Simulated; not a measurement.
An input meant for the cluster In2N (charge 0, doublet; atoms displaced at random, 0.15 Å in each coordinate).

```yaml
crystal:
  periodic: [false, false, false]
  atoms:
    - {symbol: In, position_ang: [-0.374516, -3.636262, 0.608826]}
    - {symbol: In, position_ang: [0.528954, 3.925423, -0.964092]}
    - {symbol: N, position_ang: [0.068163, -0.057549, 0.169328]}
basis:
  gaussian: {orbitals: def2-mTZVP}
magnetization: {spin_polarized: true, initial_magnetization: 1}
hamiltonian: {xc: {name: PBE-QIDH}}
scf: {lower_state_search: off}
```

```sh
$ dft run in.yaml --threads 4 --pin off --events-out ev --progress --plain --max-ram 3916MiB
```

Shortened log:

```
Functional definition: PBE-QIDH
1023 factors; integrals over basis functions are off by at most 3.9e-4 eV
mean field evaluation 1: about -11795.8550 eV, gradient 4.0e1 eV
mean field evaluation 2: about -11795.8593 eV, gradient 4.0e1 eV
mean field evaluation 4: about -11754.9439 eV, gradient 7.4e1 eV
mean field evaluation 8: about -11810.9250 eV, gradient 1.1e1 eV
mean field evaluation 16: about -11813.3269 eV, gradient 2.2e-1 eV
mean field evaluation 32: about -11813.3283 eV, gradient 5.8e-6 eV
mean field -11813.32833523 eV, -434.1318089583 hartree, gradient 5.8e-6 eV, S^2 2.649557; 0 other end points of the search recorded, 0 dependent functions left out
9 core orbitals not correlated: weight in the atoms' cores, before any rotation towards them, 1.000 or more for the frozen orbitals, at most 0.000 for the correlated occupied ones
reference -11813.32835381 eV, -434.1318096411 hartree; 16, 15 occupied and 66, 67 virtual orbitals, 1023 factors
second order -7.98926578 eV of doubles, -0.00000000 eV of singles
Total energy: -11815.99144241 eV, -434.2296763418 hartree
Checks for a lower state left out: stability, starts, cluster_reference, orbital_swaps, neighbouring_geometries, increment
```

In this input the geometry is stretched to more than twice its size. Self-consistency was reached. The result belongs to that input, not to the species as meant.

In the def2 sets In takes a core potential; there is no spin–orbit coupling. Correlated methods freeze 9 core orbitals; core or outer-core shells of In are correlated, in sets that lack core-valence functions. The charge 0 doublet is spin-contaminated (final ⟨S²⟩ up to 2.65, 0.75 for a pure state).

Timing: the calculation behind this (3 atoms in its input) took 1.6 s on 4 threads of Arm Neoverse V2. The host was shared, and the program was a development build.
